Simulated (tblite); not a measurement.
Method: GFN2-xTB as coded in tblite; computed harmonic values from a numerical Hessian at the method's own geometry, unscaled. Against measured fundamentals such values can be off by several per cent, at times by over 20. Modes of hydrogen on silicon can be 10 to 20 % off. One conformer each. Open shells enter through the occupations alone, without spin polarisation, and single modes of such species can be off by tens of per cent. Thermal functions are those of the rigid rotor and harmonic oscillator, without mixing of conformers.

**Question.** Order these by their heat capacity Cp at 500 K, highest first (J/(mol K)).
A. `[H]/[C]=C1/C/C(=N\[H])[C@@H]1C` [radical]
B. `C[C]1CC(C1)C#N` [radical]
C. `C=C1CC(=[N])[C@@H]1C` [radical]
D. `C[CH][SiH2][C@@H](C)[SiH3]` [radical]
E. `C[SiH2]/C(=[C]\[SiH3])C(F)F` [radical]
F. `[H]/N=C1/CC(=C)[C@@H]1[CH2]` [radical]

**Answer.** E (251.3), D (246.3), F (189.3), A (186.0), C (183.5), B (179.4).

| SMILES | atoms | mass (u) | symmetry number | modes under 300 cm⁻¹ | ZPE (kJ/mol) | S translation (J/(mol K)) | S rotation | S vibration | S spin | S | Cp |
| --- | --- | --- | --- | --- | --- | --- | --- | --- | --- | --- | --- |
| C[SiH2]/C(=[C]\[SiH3])C(F)F | 17 | 151.02 | 1 | 10 | 282.5 | 182.2 | 132.6 | 272.7 | 5.8 | 593.2 | 251.3 |
| C[CH][SiH2][C@@H](C)[SiH3] | 19 | 117.06 | 1 | 9 | 383.0 | 179.0 | 126.3 | 232.0 | 5.8 | 543.0 | 246.3 |
| [H]/N=C1/CC(=C)[C@@H]1[CH2] | 15 | 94.07 | 1 | 5 | 311.3 | 176.3 | 120.4 | 138.4 | 5.8 | 440.9 | 189.3 |
| [H]/[C]=C1/C/C(=N\[H])[C@@H]1C | 15 | 94.07 | 1 | 5 | 314.4 | 176.3 | 120.4 | 136.2 | 5.8 | 438.7 | 186.0 |
| C=C1CC(=[N])[C@@H]1C | 15 | 94.07 | 1 | 5 | 315.9 | 176.3 | 120.4 | 133.2 | 5.8 | 435.6 | 183.5 |
| C[C]1CC(C#N)C1 | 15 | 94.07 | 1 | 5 | 316.6 | 176.3 | 121.1 | 142.0 | 5.8 | 445.2 | 179.4 |

Entropies and Cp are for 500 K and 1 bar.

Time and hardware: 6 timed runs behind this (GFN2-xTB harmonic vibrations; inputs of 15 to 19 atoms) took 0.31 to 0.73 s of wall time each (median 0.37 s), on one thread of Arm Neoverse V1 or Arm Neoverse V2. The hosts were shared with other jobs, which can slow a run.
